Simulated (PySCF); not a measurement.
The multiplicity was assumed; other spin states weren't computed.

B3LYP has the VWN-RPA correlation part, as in Gaussian. Delta-SCF ions had no search for a lower state. Excitations are Tamm–Dancoff values on a coarser integration grid. The basis has no diffuse functions, so Rydberg states are missing or too high.

## Cr2O6 started as a ring (charge 0, multiplicity 1)

Calculation: B3LYP-D3(BJ)/def2-SVP // r2SCAN-D4/def2-SVP run with PySCF 2.14.0.

| Quantity | Result |
|---|---|
| HOMO | -9.83 eV |
| dipole moment | 0.00 D |
| LUMO | -6.09 eV |
| HOMO–LUMO gap | 3.74 eV |
| S1 excitation (TDA) | 2.42 eV |
| S1 oscillator strength | 0.001 |
| T1 excitation (TDA) | 2.19 eV |
| S1–T1 gap (TDA) | 0.23 eV |
| vertical ionisation energy (Delta-SCF) | 12.02 eV |
| vertical electron affinity (Delta-SCF) | 4.07 eV |
| adiabatic electron affinity (no zero-point term) | 4.24 eV |
| electron reorganisation energy (four-point) | 417 meV |
| total energy | -2539.7848 Ha |
| cost | around 5 core-minutes (rough) |

Bonded distances (Å): Cr1–Cr2 2.574, Cr1–O3 1.767, Cr1–O4 1.767, Cr1–O5 1.550, Cr1–O6 1.550, Cr2–O3 1.767, Cr2–O4 1.767, Cr2–O7 1.550, Cr2–O8 1.550. Bond angles (°): Cr2–Cr1–O3 43.2, Cr2–Cr1–O4 43.2, Cr2–Cr1–O5 124.6, Cr2–Cr1–O6 124.6, O3–Cr1–O4 86.5, O3–Cr1–O5 114.5, O3–Cr1–O6 114.5, O4–Cr1–O5 114.5, O4–Cr1–O6 114.5, O5–Cr1–O6 110.7, Cr1–Cr2–O3 43.2, Cr1–Cr2–O4 43.2, Cr1–Cr2–O7 124.6, Cr1–Cr2–O8 124.6, O3–Cr2–O4 86.5, O3–Cr2–O7 114.5, O3–Cr2–O8 114.5, O4–Cr2–O7 114.5, O4–Cr2–O8 114.5, O7–Cr2–O8 110.7, Cr1–O3–Cr2 93.5, Cr1–O4–Cr2 93.5.
